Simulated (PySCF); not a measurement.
## Group charges in `CC(C)O[SiH2]O[SiH](O)O`

Compound: C3H12O4Si2.
Atom-mapped SMILES: `[CH3:1][CH:2]([CH3:3])[O:4][SiH2:5][O:6][SiH:7]([OH:8])[OH:9]` (hydrogens: H10, H11, H12 on C1; H13 on C2; H14, H15, H16 on C3; H17, H18 on Si5; H19 on Si7; H20 on O8; H21 on O9)

Geometry (GFN2-xTB, Å), atoms numbered from 1 in this order:
```xyz
21
C3H12O4Si2 angstrom
C     -2.942   -1.085    0.262
C     -2.046    0.119    0.540
C     -2.430    1.304   -0.339
O     -0.719   -0.277    0.337
Si     0.625    0.588    0.159
O      1.736   -0.578    0.166
Si     3.305   -0.856   -0.079
O      3.857    0.070   -1.282
O      4.200   -0.471    1.226
H     -3.977   -0.848    0.493
H     -2.625   -1.928    0.870
H     -2.863   -1.366   -0.785
H     -2.151    0.415    1.596
H     -3.479    1.549   -0.199
H     -2.256    1.055   -1.382
H     -1.823    2.169   -0.083
H      0.859    1.481    1.300
H      0.681    1.319   -1.105
H      3.368   -2.270   -0.397
H      4.748    0.403   -1.229
H      3.925   -0.775    2.086
```

Atomic charges (e) from the PBE0/pcSseg-1 density (PySCF):

| atom | Mulliken | IAO | Hirshfeld | ESP-fitted |
| --- | --- | --- | --- | --- |
| C1 | -0.2310 | -0.4244 | -0.1241 | -0.6129 |
| C2 | +0.0033 | +0.1155 | +0.0591 | +0.6866 |
| C3 | -0.2827 | -0.4363 | -0.1229 | -0.5563 |
| O4 | -0.6092 | -0.6458 | -0.2165 | -0.6101 |
| Si5 | +0.9462 | +1.2185 | +0.4400 | +0.9437 |
| O6 | -0.7041 | -0.8833 | -0.3011 | -0.5370 |
| Si7 | +1.1659 | +1.4987 | +0.5077 | +1.0220 |
| O8 | -0.5526 | -0.8006 | -0.3092 | -0.7313 |
| O9 | -0.5652 | -0.8058 | -0.3201 | -0.7569 |
| H10 | +0.1041 | +0.1384 | +0.0427 | +0.1368 |
| H11 | +0.1239 | +0.1510 | +0.0432 | +0.1528 |
| H12 | +0.1104 | +0.1435 | +0.0413 | +0.1689 |
| H13 | +0.1044 | +0.1191 | +0.0326 | -0.0480 |
| H14 | +0.1202 | +0.1475 | +0.0484 | +0.1413 |
| H15 | +0.1205 | +0.1455 | +0.0427 | +0.1494 |
| H16 | +0.1260 | +0.1374 | +0.0410 | +0.1072 |
| H17 | -0.1582 | -0.1899 | -0.0938 | -0.2059 |
| H18 | -0.1339 | -0.1776 | -0.0847 | -0.1675 |
| H19 | -0.1875 | -0.1992 | -0.0906 | -0.1831 |
| H20 | +0.2524 | +0.3756 | +0.1835 | +0.4604 |
| H21 | +0.2471 | +0.3720 | +0.1810 | +0.4400 |

Cut each of the bonds C1–C2, C2–O4, Si5–O4, O6–Si5, Si7–O6 and O8–Si7 in turn and sum the charges on the side of the atom named first.

In e; the other side holds the opposite charge:

```csv
bond cut,piece,atoms,Mulliken,IAO,Hirshfeld,ESP-fitted
C1–C2,CH3,4,+0.107,+0.008,+0.003,-0.154
C2–O4,C3H7,10,+0.299,+0.237,+0.104,+0.326
Si5–O4,Si2O3H5,10,+0.310,+0.408,+0.113,+0.284
O6–Si5,SiO3H3,7,-0.344,-0.443,-0.149,-0.286
Si7–O6,SiO2H3,6,+0.360,+0.441,+0.152,+0.251
O8–Si7,OH,2,-0.300,-0.425,-0.126,-0.271
```

Extremes among these pieces. Mulliken: lowest SiO3H3 at O6, highest SiO2H3 at Si7; IAO: lowest SiO3H3 at O6, highest SiO2H3 at Si7; Hirshfeld: lowest SiO3H3 at O6, highest SiO2H3 at Si7; ESP-fitted: lowest SiO3H3 at O6, highest C3H7 at C2.

Do the schemes agree better on the pieces than on the single atoms at the cuts?

The spread between schemes averages 0.277 e for the pieces and 0.669 e for the atoms named first; it is smaller for the piece at 6 of the 6 cuts. On average they agree better on the pieces. The sign differs between schemes (beyond ±0.03 e) for CH3 at C1.

One conformer (not necessarily the lowest) at the GFN2-xTB geometry, without solvent, vibrations or thermal averaging.

Run time: the PBE0/pcSseg-1 NMR shielding run behind this (21 atoms in its input) took 1.9 min on one thread of Arm Neoverse N1, with a peak memory of 1.1 GiB. The host was shared, so the time is rough.
